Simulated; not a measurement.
Values are calculated unless marked as measured or tabulated.
Valence configurations of Cf+ (all share [Rn]). Code: a radial shooting solver on a logarithmic mesh with Libxc functionals. Model: scalar-relativistic Kohn-Sham, BLYP, spin-polarised, spherical densities, point nucleus; open shells are filled with parallel spins first (spin-orbit coupling, left out, can overturn this in heavy ions). Energies are relative to 5f10 7s1; eigenvalues in eV for spin up.

| valence | E (eV) | moment (Bohr magnetons) | e(5f) | e(6d) | e(7p) | e(7s) |
|---|---|---|---|---|---|---|
| 5f10 7s1 | 0.000 | 5 | -11.397 | - | - | -9.713 |
| 5f9.5 7s1.5 | 0.519 | 5 | -14.200 | - | - | -10.294 |
| 5f9 7s2 | 1.932 | 5 | -17.169 | - | - | -10.859 |
| 5f9.5 7s1 7p0.5 | 2.548 | 6 | -14.984 | - | -6.139 | -10.959 |
| 5f9 6d1 7s1 | 3.540 | 7 | -15.753 | -8.140 | - | -10.605 |
| 5f10 7p1 | 4.461 | 5 | -13.042 | - | -6.156 | - |
| 5f8.5 7s1 7p1.5 | 11.469 | 8 | -22.520 | - | -7.589 | -13.275 |
| 5f9 7p2 | 11.654 | 7 | -20.237 | - | -7.579 | - |
| 5f8 7s1 7p2 | 17.983 | 9 | -26.426 | - | -8.252 | -14.371 |
| 5f7.5 7s1 7p2.5 | 25.936 | 10 | -30.408 | - | -8.888 | -15.436 |

NIST lists [Rn] 5f10 7s1 as the ground configuration; this level of theory agrees among the configurations tried. The energies are those of spherical high-spin densities, not of single terms.

Time and hardware: 10 timed runs behind this took 0.4 to 0.5 s of wall time each (median 0.42 s), on one thread (processor not recorded).
